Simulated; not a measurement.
`O[SiH](Cl)Br` + `O[SiH3]` → `O[SiH](Br)O[SiH3]` + HCl at 500 K and 1 bar (ligand exchange at the Si–Cl bond).

Gas-phase electronic energies from the program, PBE0-D4/def2-TZVP geometries. CCSD(T)/CBS adds triple-zeta CCSD(T) − MP2 to the extrapolated MP2 energy (def2 sets, frozen cores). This one scheme is used for every species. For Br outer-core shells are correlated without core-valence functions, which leaves a few kJ/mol of doubt a bond. Scalar relativity is left out up to krypton. Each species was taken in one conformer, which may not be the lowest.

```csv
species,CCSD(T)/CBS energy (Eh),H − E (kJ/mol),S (J/(mol·K))
`O[SiH](Cl)Br`,-3398.70645,105.0,380.6
`O[SiH3]`,-366.69042,127.4,292.9
`O[SiH](Br)O[SiH3]`,-3305.02778,196.4,473.4
HCl,-460.38127,32.5,201.9
```

H − E and S are ideal-gas, rigid-rotor, harmonic terms from PBE0-D4/def2-TZVP, for one conformer and one mirror image of each species. 1 Eh = 2625.50 kJ/mol, R = 8.31446 J/(mol·K).

By hand: ΔE, ΔH, ΔS and ΔG.

ΔE = (-3305.02778) + (-460.38127) − (-3398.70645) − (-366.69042) = -0.01218 Eh = -32.0 kJ/mol. Δ(H − E) = 196.4 + 32.5 − 105.0 − 127.4 = -3.5, so ΔH = -35.5 kJ/mol. ΔS = 473.4 + 201.9 − 380.6 − 292.9 = 1.8 J/(mol·K). ΔG = -35.5 − 500 × (1.8)/1000 = -36.4 kJ/mol.

By hand: the equilibrium constant, and the temperature at which ΔG would vanish if ΔH and ΔS stayed fixed.

log₁₀ K = −ΔG/(RT ln 10) = 3.8. ΔH and −TΔS have one sign here, so there is no such temperature.

The number of gas molecules stays the same, so ΔS is small and ΔH decides. A doubt of 5 kJ/mol in ΔE shifts log₁₀ K by 0.5 here. Other conformers and mirror images would add mixing entropy, several J/(mol·K) or more a flexible species. Modes under 60 cm⁻¹, often nearly free rotors, make the harmonic entropy too high. These are equilibria of isolated gas molecules and say nothing of rates. Largest T1 diagnostic: 0.011 (customary marks: 0.02 for closed shells, 0.045 for open ones).

ΔS is within the doubt of such terms, so its sign, and with it that verdict, could turn.

Wall-clock times of runs on species here (2 to 10 atoms): PBE0-D4/def2-TZVP relaxation (4 runs), 0.65 s to 4.5 min each; PBE0-D4/def2-TZVP vibrational analysis (4 runs), 1.5 s to 3 min each. They ran on 2 to 4 threads of AMD EPYC 7B13 (where recorded). Some hosts were shared with other jobs. The program was a development build.
